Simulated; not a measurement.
Reactions of `[SiH3][SiH2]B1C[SiH2]1`.

Program: an electronic-structure code. Geometries: PBE0-D4/def2-TZVP. ΔE: electronic, gas phase. CCSD(T)/CBS adds triple-zeta CCSD(T) − MP2 to the extrapolated MP2 energy (def2 sets, frozen cores). This one scheme is used for every species. Functionals use def2-TZVPP. B3LYP here is the variant with VWN-RPA as its local correlation; programs differ in this. For Ge outer-core shells are correlated without core-valence functions, which leaves a few kJ/mol of doubt a bond. Scalar relativity is left out up to krypton. One conformer a species, not always the lowest.

```csv
reaction,PBE0-D4 (eV),B3LYP-D4 (eV),CCSD(T)/CBS(def2) (eV)
`[SiH3][SiH2]B1C[SiH2]1` + `N[BH][GeH3]` → `[SiH3][SiH2][BH][GeH3]` + `NB1C[SiH2]1`,0.33,0.34,0.39
`[SiH3][SiH2]B1C[SiH2]1` + `CSS` → `CSS[SiH2][SiH3]` + `B1C[SiH2]1`,-0.48,-0.53,-0.53
`[SiH3][SiH2]B1C[SiH2]1` + `C[SiH](O)S` → `C[SiH](O)S[SiH3]` + `[SiH3]B1C[SiH2]1`,-0.46,-0.52,-0.55
`[SiH3][SiH2]B1C[SiH2]1` + `[NH2][Ge][OH]` → `[NH2][Ge][O][SiH3]` + `[SiH3]B1C[SiH2]1`,-0.82,-1.01,-1.01
`[SiH3][SiH2]B1C[SiH2]1` + `BN` → `BN[SiH2][SiH3]` + `B1C[SiH2]1`,-0.11,-0.22,-0.23
`[SiH3][SiH2]B1C[SiH2]1` → `[SiH3]C1B[SiH2][SiH2]1`,-1.13,-1.04,-1.14
`[SiH3][SiH2]B1C[SiH2]1` → `[SiH3][Si]1([SiH3])BC1`,-0.19,-0.17,-0.17
`[SiH3][SiH2]B1C[SiH2]1` → `B[SiH]1C[SiH2][SiH2]1`,-1.39,-1.16,-1.24
`[SiH3][SiH2]B1C[SiH2]1` + PH₃ → `PB1C[SiH2]1` + disilane,-0.24,-0.24,-0.21
`[SiH3][SiH2]B1C[SiH2]1` → `[SiH3]B1C[SiH2]1` + `[SiH2]`,2.75,2.50,2.53
```

Largest T1 diagnostic: 0.017, for `PB1C[SiH2]1`.

Wall times of runs on species here (3 to 14 atoms): PBE0-D4/def2-TZVPP single point (21 runs), 0.25 to 7.5 s each; B3LYP-D4/def2-TZVPP single point (21 runs), 0.3 to 11 s each; PBE0-D4/def2-TZVP vibrational analysis (16 runs), 0.9 s to 4.9 min each; CCSD(T)/def2-TZVPP single point (21 runs), 0.35 s to 19 min each. They ran on 2 to 4 threads of various AMD EPYC, Arm Neoverse and Intel Xeon processors (where recorded). Some hosts were shared with other jobs. The program was a development build.
